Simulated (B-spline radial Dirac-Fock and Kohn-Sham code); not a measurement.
ΔSCF core binding energies without Breit or QED terms, calculated with a radial B-spline solver.

A sound run for hassium as Hs⁷⁺ in the configuration [Rn] 5f14 6d1 (predicted ground configuration): The ground state converged in 10 iterations, with total energy -42827.50615 Ha, virial ratio 1.72908 and highest orbital energy -88.28 eV. ΔSCF binding energies: K (1s) 174449.5 eV, L3 (2p3/2) 25190.3 eV, M5 (3d5/2) 5691.9 eV.

A second run, with one unsound setting: The ground state converged in 11 iterations, with total energy -17985.01577 Ha, virial ratio 2.77794 and highest orbital energy -78.35 eV. ΔSCF binding energies: K (1s) 13001.3 eV, L3 (2p3/2) 8617.8 eV, M5 (3d5/2) 4644.5 eV.

```
iter   energy (Ha)        error
   1   -17299.60203418  1.91e+01
   2   -17753.04474987  5.82e+00
   3   -17965.12304420  1.28e+00
   4   -17983.86504405  3.01e-01
   5   -17984.72578515  1.68e-01
   6   -17985.01515333  9.31e-03
   7   -17985.01571867  2.19e-03
   8   -17985.01576556  3.61e-04
   9   -17985.01576647  2.77e-05
  11   -17985.01576648  6.44e-08
```

Problem. Which fault fits the second run best?
A. speed of light below Z
B. damping too heavy
C. nuclear radius in wrong units
D. too few iterations

Solution. C. The input had radius_factor = 1000.0: radius_factor inflates the nucleus far beyond its size, which weakens the binding of the inner electrons.
